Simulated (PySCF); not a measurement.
## Steps of a relaxation of [Ra(H2O)9]2+

[Ra(H2O)9]2+ (singlet). PySCF 2.14.0, RKS BP86, Ra CRENBL with ECP78, O def2-SVP, H def2-SVP; non-relativistic Hamiltonian with scalar-relativistic core potentials where named; density fitting; no spin-orbit coupling. Origin of the start: template. Columns: position (Å) and force (eV/Å). Energies are counted from the last step; some of the 12 steps are shown. Forces carry noise of the integration grid, about 0.01 to 0.03 eV/Å.

Run from Python with OMP_NUM_THREADS=4. Where DIIS fails, smearing, a level shift and second-order steps follow.
It took 2.9 min on 4 threads of Arm Neoverse V2, on a shared host, from the converged density of the start.

```xyz
28
step 0  E = 0.114 eV
Ra    0.0000    0.0000    0.0000     0.00    0.00    0.00
O     2.0325    0.0000    2.0545    -0.40    0.00   -0.25
H     1.9000    0.0000    3.0155     0.17    0.00    0.35
H     2.9948    0.0000    1.9325     0.37    0.00    0.06
O    -1.0162    1.7602    2.0545     0.18   -0.36   -0.25
H    -0.9500    1.6455    3.0155    -0.08    0.14    0.35
H    -1.4974    2.5936    1.9325    -0.18    0.32    0.06
O    -1.0163   -1.7602    2.0545     0.18    0.36   -0.25
H    -0.9500   -1.6455    3.0155    -0.08   -0.14    0.35
H    -1.4974   -2.5936    1.9325    -0.18   -0.32    0.06
O     2.0325    0.0000   -2.0545    -0.40    0.00    0.25
H     2.9948    0.0000   -1.9325     0.37    0.00   -0.06
H     1.9000    0.0000   -3.0155     0.17    0.00   -0.35
O    -1.0162    1.7602   -2.0545     0.18   -0.36    0.25
H    -1.4974    2.5936   -1.9325    -0.18    0.32   -0.06
H    -0.9500    1.6455   -3.0155    -0.08    0.14   -0.35
O    -1.0163   -1.7602   -2.0545     0.18    0.36    0.25
H    -1.4974   -2.5936   -1.9325    -0.18   -0.32   -0.06
H    -0.9500   -1.6455   -3.0155    -0.08   -0.14   -0.35
O     1.4450    2.5028    0.0000    -0.20   -0.38    0.00
H     1.7400    3.0138    0.7700     0.13    0.23    0.21
H     1.7400    3.0138   -0.7700     0.13    0.23   -0.21
O    -2.8900    0.0000    0.0000     0.45    0.00    0.00
H    -3.4800    0.0000    0.7700    -0.26    0.00    0.21
H    -3.4800    0.0000   -0.7700    -0.26    0.00   -0.21
O     1.4450   -2.5028    0.0000    -0.20    0.38    0.00
H     1.7400   -3.0138    0.7700     0.13   -0.23    0.21
H     1.7400   -3.0138   -0.7700     0.13   -0.23   -0.21
```

```xyz
28
step 4  E = 0.007 eV
Ra    0.0000    0.0000    0.0000     0.00    0.00    0.00
O     2.0755    0.0000    2.1060     0.14    0.00    0.13
H     2.0256    0.0000    3.0839    -0.03    0.00   -0.06
H     3.0422    0.0000    1.9459    -0.08    0.00   -0.05
O    -1.0377    1.7974    2.1060    -0.08    0.10    0.13
H    -1.0128    1.7542    3.0839     0.02   -0.03   -0.06
H    -1.5211    2.6347    1.9459     0.04   -0.07   -0.05
O    -1.0378   -1.7974    2.1060    -0.08   -0.10    0.13
H    -1.0128   -1.7542    3.0839     0.02    0.03   -0.06
H    -1.5211   -2.6346    1.9459     0.04    0.07   -0.05
O     2.0755    0.0000   -2.1060     0.14    0.00   -0.13
H     3.0422    0.0000   -1.9459    -0.08    0.00    0.05
H     2.0256    0.0000   -3.0839    -0.03    0.00    0.06
O    -1.0377    1.7974   -2.1060    -0.08    0.10   -0.13
H    -1.5211    2.6347   -1.9459     0.04   -0.07    0.05
H    -1.0128    1.7542   -3.0839     0.02   -0.03    0.06
O    -1.0378   -1.7974   -2.1060    -0.08   -0.10   -0.13
H    -1.5211   -2.6346   -1.9459     0.04    0.07    0.05
H    -1.0128   -1.7542   -3.0839     0.02    0.03    0.06
O     1.4571    2.5237    0.0000     0.06    0.08    0.00
H     1.7603    3.0488    0.7676    -0.02   -0.04   -0.01
H     1.7603    3.0488   -0.7676    -0.02   -0.04    0.01
O    -2.9141    0.0000    0.0000    -0.08    0.00    0.00
H    -3.5205    0.0000    0.7676     0.05    0.00    0.00
H    -3.5205    0.0000   -0.7676     0.05    0.00    0.00
O     1.4570   -2.5237    0.0000     0.06   -0.08    0.00
H     1.7602   -3.0489    0.7676    -0.02    0.04   -0.01
H     1.7602   -3.0489   -0.7676    -0.02    0.04    0.01
```

```xyz
28
step 7  E = 0.001 eV
Ra    0.0000    0.0000    0.0000     0.00    0.00    0.00
O     2.0911    0.0000    2.1158    -0.01    0.00   -0.01
H     2.0533    0.0000    3.0926     0.01    0.00    0.00
H     3.0513    0.0000    1.9308     0.01    0.00    0.00
O    -1.0455    1.8109    2.1158    -0.01   -0.03   -0.01
H    -1.0266    1.7782    3.0926     0.00    0.01    0.00
H    -1.5256    2.6425    1.9308     0.00    0.01    0.00
O    -1.0456   -1.8109    2.1158    -0.01    0.03   -0.01
H    -1.0267   -1.7782    3.0926     0.00   -0.01    0.00
H    -1.5257   -2.6425    1.9308     0.00   -0.01    0.00
O     2.0911    0.0000   -2.1158    -0.01    0.00    0.01
H     3.0513    0.0000   -1.9308     0.01    0.00    0.00
H     2.0533    0.0000   -3.0926     0.01    0.00    0.00
O    -1.0455    1.8109   -2.1158    -0.01   -0.03    0.01
H    -1.5256    2.6425   -1.9308     0.00    0.01    0.00
H    -1.0266    1.7782   -3.0926     0.00    0.01    0.00
O    -1.0456   -1.8109   -2.1158    -0.01    0.03    0.01
H    -1.5257   -2.6425   -1.9308     0.00   -0.01    0.00
H    -1.0267   -1.7782   -3.0926     0.00   -0.01    0.00
O     1.4580    2.5252    0.0000     0.00   -0.02    0.00
H     1.7589    3.0465    0.7699     0.00    0.00    0.00
H     1.7589    3.0465   -0.7699     0.00    0.00    0.00
O    -2.9159    0.0000    0.0000     0.04    0.00    0.00
H    -3.5178    0.0000    0.7699     0.00    0.00    0.00
H    -3.5178    0.0000   -0.7699     0.00    0.00    0.00
O     1.4579   -2.5252    0.0000     0.00    0.02    0.00
H     1.7589   -3.0465    0.7699     0.00    0.00    0.00
H     1.7589   -3.0465   -0.7699     0.00    0.00    0.00
```

Task: Where does the relaxation end?

Result: It converges at step 11 in D3h:
```xyz
28
step 11  E = 0
Ra    0.0000    0.0000    0.0000
O     2.1002    0.0000    2.1016
H     2.0797    0.0000    3.0790
H     3.0575    0.0000    1.9013
O    -1.0501    1.8188    2.1016
H    -1.0398    1.8011    3.0790
H    -1.5288    2.6479    1.9013
O    -1.0501   -1.8188    2.1016
H    -1.0399   -1.8011    3.0790
H    -1.5288   -2.6479    1.9013
O     2.1002    0.0000   -2.1016
H     3.0575    0.0000   -1.9013
H     2.0797    0.0000   -3.0790
O    -1.0501    1.8188   -2.1016
H    -1.5288    2.6479   -1.9013
H    -1.0398    1.8011   -3.0790
O    -1.0501   -1.8188   -2.1016
H    -1.5288   -2.6479   -1.9013
H    -1.0399   -1.8011   -3.0790
O     1.4511    2.5134    0.0000
H     1.7522    3.0348    0.7699
H     1.7522    3.0348   -0.7699
O    -2.9023    0.0000    0.0000
H    -3.5043    0.0000    0.7699
H    -3.5043    0.0000   -0.7699
O     1.4511   -2.5134    0.0000
H     1.7521   -3.0348    0.7699
H     1.7521   -3.0348   -0.7699
```

Task: How did the contacts change?

Result: 
```
      contact  start (Å)  end (Å)
 Ra1–O2 (H2O)      2.890    2.971
 Ra1–O5 (H2O)      2.890    2.971
 Ra1–O8 (H2O)      2.890    2.971
Ra1–O11 (H2O)      2.890    2.971
Ra1–O14 (H2O)      2.890    2.971
Ra1–O17 (H2O)      2.890    2.971
Ra1–O20 (H2O)      2.890    2.902
Ra1–O23 (H2O)      2.890    2.902
Ra1–O26 (H2O)      2.890    2.902
```


No frequency check is given that shows the relaxed geometry to be a minimum.
